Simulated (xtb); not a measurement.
Input for xtb:
```
$ xtb mol.xyz --gfn 2 --chrg -1 --opt --json

# file mol.xyz
5

C     -1.09912670    -0.00134650    -0.03586034
S      0.68396647     0.12759328    -0.01297168
H     -1.48356614    -0.48708064    -0.67080315
H     -1.39106646    -0.37147047     0.98473265
H     -1.47352809     1.07505227    -0.21164289
```

Problem. What does this run give for the total energy at the end of the optimisation, HOMO-LUMO gap?

Solution. 
```
Item                                             Result
-------------------------------------------  ----------
total energy at the end of the optimisation  -7.1033 Eh
HOMO-LUMO gap                                   4.31 eV
```
